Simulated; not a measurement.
Reactions of Cl2H2InN, SMILES `[NH2][In]([Cl])[Cl]`.

Computed with an electronic-structure code on PBE0-D4/def2-TZVP structures; ΔE is electronic, products minus reactants. CBS: MP2 limit from def2 TZ/QZ plus the TZ coupled-cluster correction, frozen cores. This one scheme is used for every species, atoms too. DFT in def2-TZVPP. B3LYP here is the variant with VWN-RPA as its local correlation; programs differ in this. Open shells (•) are unrestricted, without spin–orbit coupling. Spin–orbit coupling would lower the free atoms: a little for Cl; strongly for In. Elements past krypton have def2 core potentials. For In, Se outer-core shells are correlated without core-valence functions, so the limit isn't a true one: a few kJ/mol of doubt a bond, and 10 to 20 or more in all where bonds break to atoms. Scalar relativity is left out up to krypton. Each species was taken in one conformer, which may not be the lowest.

```csv
reaction,CCSD/CBS(def2) (kJ/mol),B3LYP-D4 (kJ/mol),HF/CBS(def2) (kJ/mol),MP2/CBS(def2) (kJ/mol),CCSD(T)/CBS(def2) (kJ/mol)
`[NH2][In]([Cl])[Cl]` + silanol → `[NH2][In]([Cl])[O][SiH3]` + HCl,68,72,82,68,66
`[NH2][In]([Cl])[Cl]` + dimethylamine → `C[N](C)[In]([NH2])[Cl]` + HCl,107,111,143,99,102
`[NH2][In]([Cl])[Cl]` + H₂S → `[SH][In]([Cl])[Cl]` + NH₃,-77,-81,-82,-80,-77
`[NH2][In]([Cl])[Cl]` + CH₄ → `[CH3][In]([NH2])[Cl]` + HCl,124,128,149,123,123
`[NH2][In]([Cl])[Cl]` + NH₃ → `[NH2][In]([NH2])[Cl]` + HCl,105,109,125,103,103
`[NH2][In]([Cl])[Cl]` + HCl → `[Cl][In]([Cl])[Cl]` + NH₃,-93,-96,-112,-92,-91
`[NH2][In]([Cl])[Cl]` → 2 Cl• + 2 H• + In• + N•,1674,1667,1141,1756,1713
`[NH2][In]([Cl])[Cl]` + H₂ → `[NH2][InH][Cl]` + HCl,85,86,84,97,89
`[NH2][In]([Cl])[Cl]` + CH₃NH₂ → `C[NH][In]([Cl])[Cl]` + NH₃,-1,0,7,-3,-2
`[NH2][In]([Cl])[Cl]` + H₂Se → `[Cl][In]([Cl])[SeH]` + NH₃,-102,-104,-106,-106,-101
```

Largest T1 diagnostic: 0.015, for In•.

Wall times of runs on species here (2 to 14 atoms): PBE0-D4/def2-TZVPP single point (19 runs), 0.05 to 4.7 s each on 2 to 4 threads, plus one NVIDIA H100 GPU for one of the runs; PBE0-D4/def2-TZVP vibrational analysis (18 runs), 0.15 s to 3.5 min each on 2 to 4 threads. They ran on various AMD EPYC and Arm Neoverse processors (where recorded). Some hosts and some GPUs were shared, and the program was a development build.
